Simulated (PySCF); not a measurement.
Input for PySCF:
```python
from pyscf import gto, scf, dft

mol = gto.M(
    atom='''
C     1.44555228   -0.75668889    0.14500962
C     0.54901498    0.30637915   -0.12990861
O     0.80095441    1.18545001   -0.95320273
C    -0.74734734    0.30929467    0.66407780
C    -1.67627365   -0.77652555    0.12261494
H     1.23704069   -1.48575989    0.90681963
H     2.40906990   -0.77370040   -0.33393257
H    -0.53753478    0.12683720    1.71935813
H    -1.21681250    1.28779797    0.56012664
H    -2.60501483   -0.79088719    0.68831743
H    -1.90862919   -0.58502888   -0.92228922
H    -1.21143234   -1.75761500    0.19645917
''',
    basis='sto-3g',
    spin=1,
    verbose=4,
)

mf = dft.UKS(mol)
mf.xc = 'camb3lyp'
mf.kernel()
mf.analyze()
```

Q: What does this run give for the number of basis functions, dipole moment, total energy?

A: 
The number of basis functions comes out as 32. The dipole moment comes out as 1.75 D and the total energy is -228.711041 Ha.

These values belong to the state on which the SCF converged, which isn't shown to be the lowest.

Q: Roughly what does it cost on one core?

A: very roughly 14 core-seconds.
